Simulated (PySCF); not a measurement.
Structure problem from calculated spectra and properties.

Formula: C6H12O3.

- Polarisability: 85.8 au [PBE0/def2-SVPD]
- NMR, other nuclei: isotropic shieldings of nuclei other than C and H, by class: -69 (1 O), 136 (1 O), 302 (1 O) ppm [GIAO CAM-B3LYP/pcSseg-1]
- UV, strongest line: among the 10 lowest singlet transitions: S6 at 8.06 eV (154 nm, f = 0.073) [TDDFT PBE0/def2-SVPD]
- XPS: C1s 290.8, C1s 291.0, C1s 291.0, C1s 292.5, C1s 292.5, C1s 294.5, O1s 537.9, O1s 538.4, O1s 539.6 eV [ΔSCF SCAN, pcX-2 on the ionised atom, pcseg-1 elsewhere, spin-free X2C]
- Rotational structure: rotational constants A, B, C: 4.056, 0.751, 0.680 GHz [PBE0-D3(BJ)/def2-SVP]
- 13C NMR: chemical shifts (computed TMS as zero) by class: 188.6 (1 C), 69.4 (1 C), 67.9 (1 C), 24.2 (1 C), 22.6 (1 C), 10.5 (1 C) ppm [GIAO CAM-B3LYP/pcSseg-1]
- Valence photoelectron: vertical ionisation energy: 10.12 eV [ΔSCF PBE0/def2-SVPD]

The electronic properties come from PySCF, for the isolated species, density fitting. Levels stand in brackets. One conformer (not necessarily the lowest) at the PBE0-D3(BJ)/def2-SVP geometry, without solvent, vibrations or thermal averaging. NMR classes are plain means over equivalent atoms (diastereotopic ones count apart unless rotation or inversion swaps them), as if these changed places fast.

Question: Give a SMILES that accounts for the data.

Answer: Numbering: `[CH3:1][CH2:2][CH2:3][O:4][C:5](=[O:6])[C@H:7]([CH3:8])[OH:9]`. Its formula, C6H12O3, gives 1 degree of unsaturation: 0 rings and 1 π bond in the structure found. 6 carbons fall into 6 classes; from least to most shielded: ester carbonyl carbon [C5] (188.6 ppm), sp3 carbon bound to oxygen [C3] (69.4 ppm), carbinol carbon (C–OH) [C7] (67.9 ppm), chain CH2 carbon [C2] (24.2 ppm), methyl carbon [C8] (22.6 ppm), methyl carbon [C1] (10.5 ppm). The other shieldings belong to: -69 ppm, ester carbonyl oxygen [O6]; 136 ppm, ester single-bonded oxygen [O4]; 302 ppm, alcohol oxygen [O9]. The core levels belong to: C1s 290.8 eV, methyl carbon [C8]; C1s 291.0 eV, chain CH2 carbon [C2]; C1s 291.0 eV, methyl carbon [C1]; C1s 292.5 eV, carbinol carbon (C–OH) [C7]; C1s 292.5 eV, sp3 carbon bound to oxygen [C3]; C1s 294.5 eV, ester carbonyl carbon [C5]; O1s 537.9 eV, ester carbonyl oxygen [O6]; O1s 538.4 eV, alcohol oxygen [O9]; O1s 539.6 eV, ester single-bonded oxygen [O4]. The first electron is taken from the HOMO, whose largest Löwdin shares are 0.61 on the alcohol oxygen, 0.13 on the carbinol carbon (C–OH), 0.08 on the methine hydrogen and 0.07 on a methyl carbon. The optimised geometry has point group C1 and is an asymmetric top. Structure: propyl lactate, `C(OC([C@@H](O)C)=O)CC`. Computed isomers that give other values at the same levels: `CCOCCOC(C)=O` (vertical ionisation energy: 9.40 eV). The assignments are read from this structure; whether some other isomer fits the data as well wasn't checked. The mirror image fits equally.

Timing: 5 timed runs behind this (inputs of 21 atoms) took 79 s to 14 min of wall time each (median 4.9 min), on one thread of Arm Neoverse N1 (where recorded). For example: CAM-B3LYP/pcSseg-1 NMR shielding, 79 s; PBE0-D3(BJ)/def2-SVP geometry optimisation, 4.9 min; TDDFT PBE0/def2-SVPD (2 runs), 5.4 to 14 min each. Each time covers all that its run computed. Some hosts were shared, so the times are rough.
